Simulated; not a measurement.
Computed with an electronic-structure code on PBE0-D4/def2-TZVP structures; ΔE is electronic, products minus reactants. CBS: MP2 limit from def2 TZ/QZ plus the TZ coupled-cluster correction, frozen cores. This one scheme is used for every species. Functionals use def2-TZVPP. B3LYP here is the variant with VWN-RPA as its local correlation; programs differ in this. One conformer a species, not always the lowest.

`OBB[SiH3]` + `CC` → `CCBBO` + SiH₄  (formal exchange of groups at a B–Si bond)

(1) Is it downhill or uphill in electronic energy at CCSD(T)/CBS, and by how much? (An estimate is asked.)

(2) What do these levels give: PBE-D4, r2SCAN-D4, B3LYP, CCSD/def2-TZVPP, HF/def2-QZVPP, MP2/def2-QZVPP? (An estimate is asked.)

Largest T1 diagnostic among the species: 0.014.

Answers

(1) Computed: Downhill: ΔE = -3.7 kJ/mol.

(2) Computed: PBE-D4 2.4, r2SCAN-D4 -0.5, B3LYP -0.4, CCSD/def2-TZVPP -3.8, HF/def2-QZVPP -3.6, MP2/def2-QZVPP -8.8 kJ/mol.

Wall-clock times of runs on species here: CCSD(T)/def2-QZVPP single point (2 runs), 12 s to 4.8 min each. They ran on 2 threads (processor not recorded). Development build of the program.
